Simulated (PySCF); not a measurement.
## A ladder of Hamiltonians for Og¹⁰⁰⁺ (oganesson, charge +100)

Occupied: 1s1/2, 2s1/2, 2p1/2, 2p3/2, 3s1/2, 3p1/2, 3p3/2. Hartree-Fock calculated with PySCF 2.14 in an even-tempered Gaussian basis (15 s from 23 bohr⁻², ratio 2.7; 15 p from 27 bohr⁻², ratio 2.7), Gaussian nucleus throughout. NR is non-relativistic, sf-X2C the spin-free one-electron X2C Hamiltonian, X2C adds the bare one-electron spin-orbit term, X2C-SNSO screens it by Boettger's factors, DC is four-component Dirac-Coulomb, and the Gaunt and Breit terms are added at first order (total energies over the DC spinors, levels after relaxing the spinors in that mean field). QED terms are absent. Levels marked empty are virtual spinors of this ion; the basis has s and p functions only, so 3d, which can lie below the n = 4 levels, is absent.

```json
{"Hamiltonian": "NR", "E (hartree)": "-31960.5674"}
{"Hamiltonian": "sf-X2C", "E (hartree)": "-39355.3766"}
{"Hamiltonian": "X2C", "E (hartree)": "-39917.5651"}
{"Hamiltonian": "X2C-SNSO", "E (hartree)": "-39892.2558"}
{"Hamiltonian": "DC", "E (hartree)": "-39949.2838"}
{"Hamiltonian": "DC+Gaunt", "E (hartree)": "-39860.1236"}
{"Hamiltonian": "DC+Breit", "E (hartree)": "-39867.6889"}
```

```csv
level (eV),NR,sf-X2C,X2C,X2C-SNSO,DC,DC+Gaunt,DC+Breit
1s1/2,-179328.9,-233251.7,-232783.9,-232805.1,-233402.4,-232080.7,-232164.8
2s1/2,-40783.2,-57126.4,-56984.7,-56990.8,-57117.4,-56927.2,-56946.2
2p1/2,-40092.0,-44256.7,-56391.3,-56030.5,-56204.8,-55901.4,-55920.2
2p3/2,-40092.0,-44256.7,-41111.8,-41159.6,-41219.4,-41076.2,-41096.9
3s1/2,-17021.4,-22032.8,-21992.6,-21994.3,-22025.8,-21976.1,-21982.6
3p1/2,-16718.1,-18415.0,-21667.9,-21576.1,-21622.8,-21547.7,-21554.3
3p3/2,-16718.1,-18415.0,-17515.0,-17528.9,-17544.0,-17506.2,-17513.2
4s1/2 (empty),-9123.4,-11096.4,-11085.2,-11085.7,-11096.9,-11077.5,-11080.4
4p1/2 (empty),-8982.1,-9738.6,-10984.3,-10949.6,-10967.5,-10938.7,-10941.8
4p3/2 (empty),-8982.1,-9738.6,-9394.5,-9399.8,-9405.0,-9390.8,-9393.8
```

Question: How large are the two-electron picture-change error of X2C and the Breit correction in the total energy?

Answer: X2C-1e lies 31.7187 hartree above Dirac-Coulomb; Gaunt adds 89.1602 and the full Breit term 81.5949 hartree.

```csv
interval (eV),X2C,X2C-SNSO,DC,DC+Gaunt,DC+Breit
2p3/2 − 2p1/2,15280,14870,14990,14830,14820
3p3/2 − 3p1/2,4153,4047,4079,4041,4041
4p3/2 − 4p1/2,1590,1550,1563,1548,1548
```

Weight of the small component: 1s1/2 0.236, 2s1/2 0.0597, 2p1/2 0.0608, 2p3/2 0.0442, 3s1/2 0.0228, 3p1/2 0.0229, 3p3/2 0.0183, 4s1/2 0.0113, 4p1/2 0.0115, 4p3/2 0.00912.

The whole ladder took 81 s of wall time on 1 thread of Neoverse-V2 (shared host), launched as `OMP_NUM_THREADS=1 python relrun3.py TASK.json OUT` (a driver that calls PySCF for each Hamiltonian).
